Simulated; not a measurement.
Results of a calculation; reference values are marked as such.
Al4+, 9 electrons, occupied as [He] 2s2 2p5 (the NIST ground configuration).

Code: a radial shooting solver on a logarithmic mesh with Libxc functionals. Model: scalar-relativistic Kohn-Sham, exchange-only B88, spin-polarised, spherical densities, point nucleus; open shells are filled with parallel spins first.

Energy parts (eV):
| part | energy |
|---|---|
| total | -6423.851 |
| kinetic | 6446.508 |
| electron-nucleus | -14757.033 |
| Hartree | 2332.455 |
| exchange | -445.782 |

Orbitals (lengths in bohr, moments of r in powers of bohr; r(90%) holds 90 % of the orbital's charge):
| orbital | occ. | eigenvalue (eV) | r(90%) | <r^4> |
|---|---|---|---|---|
| 1s up | 1 | -1591.181 | 0.215 | 0.0009803 |
| 1s down | 1 | -1589.627 | 0.215 | 0.0009760 |
| 2s up | 1 | -176.3773 | 0.945 | 0.3386 |
| 2s down | 1 | -173.2314 | 0.952 | 0.3482 |
| 2p up | 3 | -139.0419 | 0.941 | 0.3387 |
| 2p down | 2 | -135.5906 | 0.951 | 0.3551 |
| 3s up | 0 | -47.8883 | 2.67 | 21.45 |

The highest occupied level is 2p down at -135.59 eV. The density falls to 0.001 e/bohr^3 at r = 1.84 bohr. Spin moment in Bohr magnetons: 1.

Run time: the run behind this took 0.12 s on one thread (processor not recorded).
